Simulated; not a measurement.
Compare A (`C=N[SiH]1[CH2][Al]1[OH]`) with its isomer B (`OC1=NC[SiH]1[AlH2]`).

Isolated molecules relaxed with PBE0-D4/def2-TZVP; ΔE leaves out vibrations. CCSD(T)/CBS is the MP2 limit (def2-TZVPP, def2-QZVPP) plus CCSD(T) − MP2 in def2-TZVPP, frozen cores. DFT in def2-TZVPP. B3LYP here is the variant with VWN-RPA as its local correlation; programs differ in this. One conformer a species, not always the lowest.

Problem. Which isomer does CCSD(T)/CBS put lower? Give the gap. (Best estimate.)

Solution. Computed: A, by 178.3 kJ/mol.

Problem. Give E(B) − E(A) in kJ/mol with HF/def2-TZVPP, CCSD(T)/def2-TZVPP, CCSD/def2-TZVPP, ωB97M-V, PBE0-D4, B3LYP-D4, PBE-D4. (Estimate.)

Solution. The program gave: HF/def2-TZVPP 162.8, CCSD(T)/def2-TZVPP 174.3, CCSD/def2-TZVPP 174.6, ωB97M-V 172.6, PBE0-D4 158.3, B3LYP-D4 173.0, PBE-D4 157.8. None reverses the order clearly.

Largest T1 diagnostic: 0.015.

In def2-TZVPP, CCSD(T) changes the Hartree–Fock value by +11.5 kJ/mol (the triples alone add −0.3 kJ/mol) and MP2 changes it by +23.0 kJ/mol.

Wall times of runs on species here (12 atoms): PBE-D4/def2-TZVPP single point (2 runs), 2.5 to 3.4 s each; CCSD(T)/def2-TZVPP single point (2 runs), 2.6 to 4.7 min each. They ran on 4 threads of Arm Neoverse V1 or Intel Xeon Platinum 8488C. The hosts were shared, so the times are rough. The program was a development build.
